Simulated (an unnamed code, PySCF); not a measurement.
Molecule: C3H5O2, charge 0, multiplicity 2. It need not be the lowest isomer of its formula. 
Geometry from a B3LYP-D3(BJ)/def2-TZVP (unnamed code) optimisation:
```
C
H 1 1.0991
H 1 1.0991 2 103.74
C 1 1.4798 2 112.06 3 121.08
H 4 1.0788 1 120.34 2 121.92
H 4 1.0797 5 119.82 1 180.00
C 1 1.5104 2 107.18 3 -113.20
O 7 1.2016 1 126.37 2 -124.58
O 7 1.3544 8 122.59 1 -180.00
H 9 0.9699 7 106.97 8 0.00
```
Charge 0, spin multiplicity 2.

Property: atomisation energy (electronic, to ground-state atoms), in kcal/mol. Valence correlation only, unless marked. UHF or UKS for open shells. Spin-orbit coupling is left out. Non-relativistic. The coupled-cluster limit lacks core correlation, which all-electron functionals hold. Basis-set limits of correlation are two-point, X^-3; Hartree-Fock from the larger set. The bracket is a focal-point correction in the basis named.

| level | program | atomisation energy (kcal/mol) | minus last row |
|---|---|---|---|
| HF-D4/def2-TZVPD | PySCF + dftd4 | 716.7 | -270.4 |
| SVWN5/def2-TZVPD | unnamed code | 1154.9 | 167.8 |
| r2SCAN-D4/def2-TZVPD | unnamed code + dftd4 | 996.6 | 9.5 |
| B3LYP-D4/def2-TZVPD | unnamed code + dftd4 | 987.3 | 0.2 |
| PBE0/6-31G* | unnamed code | 991.3 | 4.2 |
| PBE0-D3(BJ)/def2-TZVPD | unnamed code + dftd3 | 996.3 | 9.2 |
| PBE0-D4/def2-TZVP | unnamed code + dftd4 | 995.9 | 8.8 |
| PBE0-D4/def2-TZVPD | unnamed code + dftd4 | 996.0 | 8.9 |
| TPSSh-D4/def2-TZVPD | PySCF + dftd4 | 985.7 | -1.4 |
| CAM-B3LYP-D4/def2-TZVPD | unnamed code + dftd4 | 993.0 | 5.9 |
| CAM-B3LYP/def2-TZVPD | unnamed code | 989.9 | 2.8 |
| LC-wPBE-D3(BJ)/def2-TZVPD | unnamed code + dftd3 | 995.9 | 8.8 |
| LC-wPBE-D4/def2-TZVPD | unnamed code + dftd4 | 996.5 | 9.4 |
| LC-wPBE/def2-TZVPD | unnamed code | 992.3 | 5.2 |
| B2GP-PLYP-D3(BJ)/def2-TZVPD | unnamed code + dftd3 | 975.7 | -11.4 |
| B2PLYP-D3(BJ)/def2-TZVPD | unnamed code + dftd3 | 979.7 | -7.4 |
| MP2/cc-pVDZ | unnamed code | 933.0 | -54.1 |
| SCS-MP2/6-31G | unnamed code | 827.9 | -159.2 |
| SCS-MP2/6-31G* | unnamed code | 910.3 | -76.8 |
| CCSD/STO-3G | unnamed code | 898.5 | -88.6 |
| RI-MP2/CBS(cc-pVTZ,cc-pVQZ)+[CCSD(T)-MP2]/cc-pVTZ | unnamed code | 987.1 | 0.0 |
